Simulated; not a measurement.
Other settings, tried on C₄H₄MnO₁₀⁻ (relaxed from a model of cis-[Mn(H2O)2(ox)2]-, whose bonding it doesn't keep).

```yaml
crystal:
  periodic: [false, false, false]
  atoms:
    - {symbol: C, position_ang: [-1.536186, 1.984541, 0.881843]}
    - {symbol: C, position_ang: [-1.065988, 2.716230, -0.422861]}
    - {symbol: C, position_ang: [0.324622, -2.595115, -0.973602]}
    - {symbol: C, position_ang: [0.600490, -1.914327, -2.357187]}
    - {symbol: Mn, position_ang: [-0.139750, 0.121418, -0.654783]}
    - {symbol: O, position_ang: [0.429963, -0.830072, 2.442522]}
    - {symbol: O, position_ang: [1.687693, 0.473148, 0.553184]}
    - {symbol: O, position_ang: [-1.200855, 0.695958, 0.869079]}
    - {symbol: O, position_ang: [-2.113623, 2.548348, 1.793169]}
    - {symbol: O, position_ang: [-1.298139, 3.893889, -0.631416]}
    - {symbol: O, position_ang: [-0.383646, 1.912645, -1.227183]}
    - {symbol: O, position_ang: [-0.118901, -1.712112, -0.077372]}
    - {symbol: O, position_ang: [0.503928, -3.777942, -0.755530]}
    - {symbol: O, position_ang: [0.954446, -2.545062, -3.337068]}
    - {symbol: O, position_ang: [0.409634, -0.603027, -2.312807]}
    - {symbol: H, position_ang: [0.257854, -1.533159, 1.764151]}
    - {symbol: H, position_ang: [-0.356460, -0.253208, 2.262359]}
    - {symbol: H, position_ang: [1.353973, -0.003377, 1.399667]}
    - {symbol: H, position_ang: [1.690954, 1.421227, 0.783864]}
basis:
  gaussian: {orbitals: def2-SVPD}
total_charge: -1
magnetization: {spin_polarized: true, initial_magnetization: 4}
hamiltonian: {xc: {name: B2PLYP}}
scf: {omitted_lower_state_checks: [starts]}
output: {forces: true}
```

```sh
$ dft run in.yaml --threads 2 --pin off --events-out ev --progress --plain --max-ram 22528MiB --backend cuda --devices 0, --max-vram 18GiB
```

It prints (some lines left out):

```
Functional definition: B2PLYP
3712 factors; integrals over basis functions are off by at most 1.1e-3 eV
mean field evaluation 1: about -55914.9984 eV, gradient 8.0e1 eV
mean field evaluation 2: about -55915.9513 eV, gradient 8.1e1 eV
mean field evaluation 4: about -55925.4346 eV, gradient 6.1e1 eV
mean field evaluation 8: about -55939.2660 eV, gradient 8.1e-1 eV
mean field evaluation 16: about -55939.3244 eV, gradient 5.1e-2 eV
mean field evaluation 32: about -55939.3244 eV, gradient 2.9e-5 eV
mean field -55939.32440674 eV, -2055.7322549119 hartree, gradient 7.9e-6 eV, S^2 6.052874; 0 other end points of the search recorded, 0 dependent functions left out
19 core orbitals not correlated: weight in the atoms' cores, before any rotation towards them, 1.000 or more for the frozen orbitals, at most 0.000 for the correlated occupied ones
reference -55939.32465935 eV, -2055.7322641950 hartree; 50, 46 occupied and 307, 311 virtual orbitals, 3712 factors
second order -95.31817033 eV of doubles, -0.00000000 eV of singles
Total energy: -55965.06056534 eV, -2056.6780412957 hartree
Atom 0 at    -1.536186     1.984541     0.881843 Å, force    -0.118567     0.005129     0.240377 eV/Å
Atom 1 at    -1.065988     2.716230    -0.422861 Å, force    -0.004918     0.302438    -0.103441 eV/Å
Atom 2 at     0.324622    -2.595115    -0.973602 Å, force     0.023676    -0.253189     0.119957 eV/Å
Atom 3 at     0.600490    -1.914327    -2.357187 Å, force     0.151472    -0.131459    -0.284405 eV/Å
Atom 4 at    -0.139750     0.121418    -0.654783 Å, force    -0.210870    -0.089218     0.024362 eV/Å
Atom 5 at     0.429963    -0.830072     2.442522 Å, force    -0.704795    -0.134057    -0.589052 eV/Å
Atom 6 at     1.687693     0.473148     0.553184 Å, force    -0.313374     0.270488     0.746938 eV/Å
Atom 7 at    -1.200855     0.695958     0.869079 Å, force    -0.098879     0.351356    -0.112854 eV/Å
Atom 8 at    -2.113623     2.548348     1.793169 Å, force     0.261038    -0.282414    -0.428508 eV/Å
Atom 9 at    -1.298139     3.893889    -0.631416 Å, force     0.109701    -0.574478     0.080202 eV/Å
Atom 10 at    -0.383646     1.912645    -1.227183 Å, force    -0.145773     0.194804     0.131852 eV/Å
Atom 11 at    -0.118901    -1.712112    -0.077372 Å, force     0.083195    -0.166915    -0.291514 eV/Å
Atom 12 at     0.503928    -3.777942    -0.755530 Å, force    -0.116238     0.583097    -0.091128 eV/Å
Atom 13 at     0.954446    -2.545062    -3.337068 Å, force    -0.192983     0.334582     0.474108 eV/Å
Atom 14 at     0.409634    -0.603027    -2.312807 Å, force     0.065922    -0.246098    -0.054002 eV/Å
Atom 15 at     0.257854    -1.533159     1.764151 Å, force     0.186550     0.280520     0.556916 eV/Å
Atom 16 at    -0.356460    -0.253208     2.262359 Å, force     0.466183    -0.305290     0.319240 eV/Å
Atom 17 at     1.353973    -0.003377     1.399667 Å, force     0.400788     0.358637    -0.578651 eV/Å
Atom 18 at     1.690954     1.421227     0.783864 Å, force     0.157873    -0.497933    -0.160395 eV/Å
Dipole moment:     0.185095     0.128866     0.434602 e Å
Checks for a lower state left out: starts
```

It took 18 s on 2 threads of AMD EPYC 7R13 on a shared host and a share (18 GiB) of an NVIDIA H100 80GB HBM3, peak host memory 4.9 GiB.

Correlated methods freeze 19 core orbitals; core or outer-core shells of Mn are correlated, in sets that lack core-valence functions.

The dipole of an ion depends on the origin.
